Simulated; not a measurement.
Start from `BNCO` and change one atom or group to get `BNCOC`.

PBE0-D4/def2-TZVP geometries, multiplicity 1. Each molecule was computed in one conformer, which needn't be the lowest.

```
                                      property  `BNCO`
           HOMO energy (B3LYP/def2-TZVPP) / eV   -7.98
size of the dipole moment (PBE/def2-TZVPP) / D    0.45
       HOMO–LUMO gap (ωB97M-V/def2-TZVPP) / eV   12.34
             HOMO energy (PBE/def2-TZVPP) / eV   -6.70
           HOMO–LUMO gap (PBE/def2-TZVPP) / eV    5.68
            HOMO energy (PBE0/def2-TZVPP) / eV   -8.22
```

Q: Give the same properties after the change, and the shifts. (Best estimate.)

A: Computed: 
```
                                      property  `BNCOC`  shift
           HOMO energy (B3LYP/def2-TZVPP) / eV    -7.45   0.53
size of the dipole moment (PBE/def2-TZVPP) / D     2.31   1.86
       HOMO–LUMO gap (ωB97M-V/def2-TZVPP) / eV    11.97  -0.37
             HOMO energy (PBE/def2-TZVPP) / eV    -6.11   0.59
           HOMO–LUMO gap (PBE/def2-TZVPP) / eV     5.21  -0.47
            HOMO energy (PBE0/def2-TZVPP) / eV    -7.67   0.55
```

With PBE0 the HOMO rises by 0.55 eV and the LUMO rises by 0.15 eV, so the gap narrows by about 0.40 eV. PBE moves the HOMO by 0.59 eV and ωB97M-V by 0.54 eV. Dipoles are sizes alone; their direction can turn.

B3LYP here is the variant with VWN-RPA as its local correlation; programs differ in this.

Positive LUMOs are unbound, so they and the gaps depend on the basis.

Wall times of runs on species here (10 to 13 atoms): PBE0-D4/def2-TZVPP single point (2 runs), 2.9 to 3.1 s each on 2 to 4 threads; B97M-V/def2-TZVPP single point, 9.5 s on 2 threads; PBE0-D4/def2-TZVP relaxation (2 runs), 27 to 35 s each on 2 to 4 threads; PBE0-D4/def2-TZVP vibrational analysis, 1.9 min on 2 threads. The processor was Arm Neoverse V1. The hosts were shared, so the times are rough. The program was a development build.
